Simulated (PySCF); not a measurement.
# Inner-shell spinors of the heavy atoms in SMILES [O+]#[C-]->[Ag][Br], CAgBrO

Cartesian coordinates in Å; atom numbers follow the order of the lines, from 1:
```xyz
4

Ag    0.0914    0.0031   -0.6959
C    -0.1147   -0.0848    1.3071
O    -0.2290   -0.1238    2.4271
Br    0.3356    0.1150   -3.0688
```

[PySCF integrals, density fitting: core levels; PBE0/pcJ-1 (dyall-v2z on Ag, dyall-v2z on Br), isolated molecule, finite nuclei, structure from PBE0-D3(BJ)/def2-SVP]

Spinor energies are not binding energies: they lack relaxation and carry the functional's self-interaction error, while the splittings of deep shells compare well with spectra.

**Question.** List the spinor energies −ε of Ag1 between 25 eV and 9 keV with their spin–orbit splittings (two-component X2C with spin–orbit coupling (screened-nuclear two-electron part)).

**Answer.** 
```json
{"shell": "2s", "−ε (eV)": "3760.0", "splitting (eV)": ""}
{"shell": "2p1/2", "−ε (eV)": "3491.2", "splitting (eV)": "174.95"}
{"shell": "2p3/2", "−ε (eV)": "3316.3", "splitting (eV)": ""}
{"shell": "3s", "−ε (eV)": "700.4", "splitting (eV)": ""}
{"shell": "3p1/2", "−ε (eV)": "593.3", "splitting (eV)": "31.25"}
{"shell": "3p3/2", "−ε (eV)": "562.1", "splitting (eV)": ""}
{"shell": "3d3/2", "−ε (eV)": "373.0", "splitting (eV)": "6.19"}
{"shell": "3d5/2", "−ε (eV)": "366.8", "splitting (eV)": ""}
{"shell": "4s", "−ε (eV)": "102.40", "splitting (eV)": ""}
{"shell": "4p1/2", "−ε (eV)": "68.17", "splitting (eV)": "5.19"}
{"shell": "4p3/2", "−ε (eV)": "62.98", "splitting (eV)": ""}
```

**Question.** List the spinor energies −ε of Br4 between 25 eV and 9 keV with their spin–orbit splittings (2c X2C, spin–orbit coupling included (SNSO)).

**Answer.** 
| shell | −ε (eV) | splitting (eV) |
| --- | --- | --- |
| 2s | 1752.6 |  |
| 2p1/2 | 1576.2 | 47.35 |
| 2p3/2 | 1528.8 |  |
| 3s | 245.57 |  |
| 3p1/2 | 183.87 | 6.94 |
| 3p3/2 | 176.93 |  |
| 3d3/2 | 69.93 | 1.08 |
| 3d5/2 | 68.85 |  |

**Question.** What binding energies does ΔSCF with one localised hole give?

**Answer.** 
```
atom   line  binding energy (eV)  −ε less binding energy (eV)  partner line (eV)
 Ag1  3d5/2               374.86                        -8.10       3d3/2 381.05
```

−ε falls short of the binding energy where the functional's self-interaction lifts the orbital by more than relaxation lowers the ion. The partner line adds the orbital splitting. Absolute values are off by a few eV, shifts between compounds are better.

Time and hardware: the PySCF run behind this (4 atoms in its input) needed 1.8 min of wall time on one thread of Arm Neoverse V2, with a peak memory of 1.1 GiB. The host was shared with other jobs, which can slow a run.
